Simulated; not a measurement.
Reactions of CH$_{2}$InN (`N#[C][InH2]`).

Calculated with an electronic-structure code (gas phase, PBE0-D4/def2-TZVP geometries, no zero-point term in ΔE). CCSD(T)/CBS adds triple-zeta CCSD(T) − MP2 to the extrapolated MP2 energy (def2 sets, frozen cores). This one scheme is used for every species. Elements past krypton have def2 core potentials. For In outer-core shells are correlated without core-valence functions, which leaves a few kJ/mol of doubt a bond. One conformer a species, not always the lowest. Close contacts that the SMILES don't draw, and that count in the energies: S···B 2.08 Å in `B[SiH](F)S`; S···B 2.09 Å in `B[SiH](F)[S][InH2]`.

```tsv
reaction	CCSD(T)/CBS(def2) (eV)
`N#[C][InH2]` + H₂O → `N#CO` + `[InH3]`	1.58
`N#[C][InH2]` + ethylmethylamine → `CC[N](C)[InH2]` + `C#N`	0.23
`N#[C][InH2]` + `C=O` → `O=[CH][InH2]` + `C#N`	0.83
`N#[C][InH2]` + H₂S → `[SH][InH2]` + `C#N`	-0.55
`N#[C][InH2]` + H₂ → `[InH3]` + `C#N`	?
`N#[C][InH2]` + `B[SiH](F)S` → `B[SiH](F)[S][InH2]` + `C#N`	?
`N#[C][InH2]` + `OC(O)O` → `N#COC(O)O` + `[InH3]`	1.52
`N#[C][InH2]` + H–F → `[F][InH2]` + `C#N`	-0.27
```

Question: Fill in the missing values. (Best estimate.)

Answer: The calculation gave: `N#[C][InH2]` + H₂ → `[InH3]` + `C#N`: +0.38 eV; `N#[C][InH2]` + `B[SiH](F)S` → `B[SiH](F)[S][InH2]` + `C#N`: -1.01 eV.

Largest T1 diagnostic: 0.017, for `O=[CH][InH2]`.

Wall-clock times of runs on species here (2 to 15 atoms): PBE0-D4/def2-TZVP relaxation (18 runs), 0.15 s to 1.7 min each; PBE0-D4/def2-TZVP vibrational analysis (18 runs), 0.15 s to 3.6 min each. They ran on 2 to 8 threads of various AMD EPYC, Arm Neoverse and Intel Xeon processors (where recorded). Some hosts were shared, and the program was a development build.
